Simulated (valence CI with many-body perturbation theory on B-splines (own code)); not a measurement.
# Questions on Lr²²⁺

Method: valence CI with perturbative core correlation (CI+MBPT): three valence electrons over a frozen Dirac-Fock core [Xe] 4f14 5d10, radial functions for each j: 8 s, 8 p, 9 d, 9 f, 6 g, 3 h, 2 i, with the one-electron correlation potential Σ1, the two-electron term Σ2, the three-electron term Σ3, Breit, model QED; selected CI, second order for the rest (own B-spline code, finite nucleus).

No measured spectrum was set against this ion. As an estimate, terms of the open shell hold to a few per cent of their energy, and close levels can change places; configurations with another count of f electrons can be misplaced by thousands of cm⁻¹. Core correlation moves these levels by up to 12000 cm⁻¹, and in measured spectra 5 to 20 % of such shifts remained as error; rates that hang on mixing are uncertain with them.

Levels are named by their leading jj configuration (3d3/2^4 stands for four electrons in 3d with j = 3/2), which in mixed levels can hold well under half, so a name can repeat and another be missing.

Rates and lifetimes use the calculated energies. Strong lines usually hold to 10 to 20 %, long lifetimes can be off by a factor of two.

Problem. What is the ground level?

Solution. (5f5/2 6s^2) J=5/2, composition 99 % 5f 6s2 2F°, g = 0.855.

Problem. Name the longest-lived excited levels whose lifetime is computed, and their main decay.

Solution. (5f5/2^2 6s) J=1/2 at 131360 cm⁻¹ lives 271 ms, mostly by M1 to (5f5/2^2 6s) J=3/2; (5f5/2 5f7/2 6s) J=11/2 at 148070 cm⁻¹ lives 10.8 ms, mostly by M1 to (5f5/2 5f7/2 6s) J=9/2; (5f5/2 5f7/2 6s) J=13/2 at 137060 cm⁻¹ lives 6.27 ms, mostly by M1 to (5f5/2 5f7/2 6s) J=11/2.

Problem. What is the ionisation energy?

Solution. 498.95 eV; NIST lists 510 ± 30 eV (theoretical).

Problem. Where does the other parity begin?

Solution. At (5f5/2^2 6s) J=7/2, 82802 cm⁻¹.

Problem. Among levels below 306810 cm⁻¹, which E1 lines absorb most strongly from the ground level?

Solution. to (5f5/2 6s 6p1/2) J=7/2 at 34.77 nm, f = 0.103; to (5f5/2 6s 6p1/2) J=5/2 at 33.90 nm, f = 0.0835; to (5f5/2 6s 6p1/2) J=3/2 at 34.09 nm, f = 0.0501.

The run behind this needed 3 min on one thread of Arm Neoverse V1. The host was shared with other jobs, which can slow a run.
